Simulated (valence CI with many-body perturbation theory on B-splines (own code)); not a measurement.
## Og XIV: what the settings do

Computed by valence CI with perturbative core correlation (CI+MBPT): five valence electrons over a frozen Dirac-Fock core [Rn] 5f14, a basis of 6 s, 6 p, 5 d, 5 f, 1 g functions for each j, with the one-electron correlation potential Σ1 (screened to all orders), the two-electron term Σ2, the three-electron term Σ3, Breit, model QED; selected single and double excitations, second order for the rest, scaled by the run's own slope (own B-spline code, finite nucleus).

No measured levels were compared; by estimate terms of the open shell hold to 2 to 4 % of their energy, and close levels can change places. Among the levels kept, up to 270 cm⁻¹ of a level comes from second order outside the variational space, and about a tenth of that is noise between levels of different J, which matters for small intervals. Only levels of the ground parity were solved; by the run's estimate the other parity begins above the list, which can be wrong where configurations are misplaced. The start configuration was taken from a lighter ion of the sequence.

The reference run has the lowest level (6d3/2^4 6d5/2) J=5/2 and an ionisation energy of 224.704 eV. Its largest variational space holds 9992 state functions.

Levels are named by their leading jj configuration (3d3/2^4 stands for four electrons in 3d with j = 3/2), which in mixed levels can hold well under half, so a name can repeat and another be missing. Letters in brackets count levels of one name in rising energy.

Changed runs:
A. scale of Σ1 1 → 0; scale of Σ2 1 → 0; three-electron term on → off
B. cutoff of virtual states (hartree) 27848 → 18000
C. scale of Σ1 1 → 0.9
D. logarithmic knot step 0.27 → 0.8 (bad on purpose)

Excitation energies of the reference run in cm⁻¹, and shifts in cm⁻¹:

```
                      Level  Reference       A         B       C       D
(6d3/2^3 6d5/2^2) J=5/2 [a]      54056   -3982      -0.2    -315   -5401
(6d3/2^3 6d5/2^2) J=7/2 [a]      68556   -3483      -0.2    -315   -5180
(6d3/2^3 6d5/2^2) J=3/2 [a]      70052   -4145      -0.2    -316   -5057
   (6d3/2^3 6d5/2^2) J=11/2      72809   -3438      -0.2    -317   -5583
    (6d3/2^3 6d5/2^2) J=9/2      76960   -3304      -0.2    -323   -5383
(6d3/2^3 6d5/2^2) J=5/2 [b]      79450   -3805      -0.2    -329   -4866
    (6d3/2^3 6d5/2^2) J=1/2      82193   -4443      -0.2    -334   -4491
(6d3/2^3 6d5/2^2) J=7/2 [b]      85926   -3376      -0.2    -322   -5213
(6d3/2^3 6d5/2^2) J=3/2 [b]     103370   -5003      -0.2    -354   -4727
(6d3/2^2 6d5/2^3) J=5/2 [a]     122324   -8262      -0.4    -620  -10288
(6d3/2^2 6d5/2^3) J=7/2 [a]     132109   -7745      -0.4    -635  -10561
   (6d3/2^2 6d5/2^3) J=11/2     135389   -7582      -0.4    -637  -11051
     Ionisation energy (eV)    224.704  -3.047  -2.1e-05  -0.177  +4.066
```

Time and hardware: 5 timed runs behind this took 2.6 to 3.8 min of wall time each (median 3.5 min), on one thread of Arm Neoverse N1. The hosts were shared with other jobs, which can slow a run.
